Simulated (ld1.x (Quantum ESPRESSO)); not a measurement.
# Pseudopotential generation for cadmium (Cd): PAW, LDA (PZ), scalar-relativistic.

| Item | Value |
| --- | --- |
| Element | cadmium (Cd) |
| Generator | ld1.x (Quantum ESPRESSO) 7.5 |
| Type | PAW |
| Functional | LDA (PZ) |
| Relativity | scalar-relativistic |
| Frozen core | [Ar] 3d10 |
| Valence charge | 20 |
| Reference configuration | 4s2 4p6 4d10 5s1.75 5p0.25 |
| Partial waves | 4s (bound): rcut 1.15, rcutus 1.35 bohr; 5s (bound): rcut 1.15, rcutus 1.35 bohr; 4p (bound): rcut 1.35, rcutus 1.55 bohr; 5p (bound): rcut 1.35, rcutus 1.55 bohr; 4d (bound): rcut 1.55, rcutus 1.75 bohr; 4d channel at 0.5 Ry: rcut 1.55, rcutus 1.75 bohr |
| Local potential | all-electron potential smoothed inside 1.40 bohr (lloc = -1) |
| Core correction | Bessel-smoothed model core, default radius (core density twice the valence density) |
| Augmentation charge | BESSEL, radius 1.05 bohr |

All-electron outer shells of the reference configuration (LDA (PZ), scalar-relativistic, ld1.x):

| shell | level (eV) | outermost node (bohr) | outermost maximum (bohr) |
| --- | --- | --- | --- |
| 3p | -601.46 | 0.14 | 0.32 |
| 3d | -394.52 | – | 0.27 |
| 4s | -106.36 | 0.43 | 0.79 |
| 4p | -67.51 | 0.43 | 0.84 |
| 4d | -12.40 | 0.42 | 0.98 |
| 5s | -6.31 | 1.06 | 2.32 |
| 5p | -1.61 | 1.20 | 3.21 |

Q: Does the generator finish with these settings?

A: Yes, a potential is produced and its reference levels are reproduced.

Q: Is the overlap operator S = 1 + Σ q|β⟩⟨β| positive definite (Bessel basis up to 400 Ry)?

A: No: its lowest eigenvalue is -0.288, in the p channel, so the generalised eigenproblem breaks down once the basis is large enough.

Q: Tests: 4s2 4p6 4d10 5s2 5p0; 4s2 4p6 4d10 5s1 5p0; 4s2 4p6 4d10 5s0 5p0; 4s1 4p6 4d10 5s2 5p0; 4s2 4p5 4d10 5s2 5p0; 4s2 4p6 4d10 5s1 5p1; 4s2 4p6 4d8 5s0 5p0. Which has the largest error in its energy relative to the reference configuration, and how large is it?

A: 4s2 4p5 4d10 5s2 5p0, with -40 meV (all-electron minus pseudo) on +73.06 eV.

The ghost test of this file was not conclusive. Its overlap operator is not positive definite in a basis up to 400 Ry (lowest eigenvalue s -0.10, p -0.29), so the file is unfit for use: the generalised eigenproblem breaks down once the basis is large enough, and its test numbers describe a broken file.

The run behind this took 2 s on one thread (processor not recorded).
